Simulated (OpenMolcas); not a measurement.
Worked example: vertical energy of the triplet above the singlet of C9H12 (SMILES Cc1cc(C)cc(C)c1)

C9H12: 21 atoms, total charge 0, spin state singlet. As SMILES, `Cc1cc(C)cc(C)c1`. The shape is that of a GFN2-xTB optimisation.

Both states at this one shape; open shells run unrestricted unless said. 1 Eh = 27.2114 eV.

| level | program | singlet C9H12 (Eh) | triplet C9H12 (Eh) |
| --- | --- | --- | --- |
| B97-1/ANO-L-MB | OpenMolcas | -349.443267 | -349.276055 |
| B97-1/ANO-L-VDZ | OpenMolcas | -350.065044 | -349.899347 |
| B97-1/ANO-L-VDZP (RICD fitting) | OpenMolcas | -350.172481 | -350.011752 |

Task: Work out the vertical gap, second state less first, at each level.

Result: 
1. B97-1/ANO-L-MB: -349.276055 − (-349.443267) = 0.167212 Eh = 4.55 eV.
2. B97-1/ANO-L-VDZ: -349.899347 − (-350.065044) = 0.165697 Eh = 4.51 eV.
3. B97-1/ANO-L-VDZP (RICD fitting): -350.011752 − (-350.172481) = 0.160729 Eh = 4.37 eV.

No measured value is set beside it here; the levels span 4.37 to 4.55 eV. Minimal sets are far from the basis-set limit.

Timing: 6 timed runs behind this (inputs of 21 atoms) took 25 s to 5.4 min of wall time each (median 70 s), on one thread of Arm Neoverse V1. Launch command of the longest: `pymolcas job.inp > job.log`. The hosts were shared with other jobs, which can slow a run.
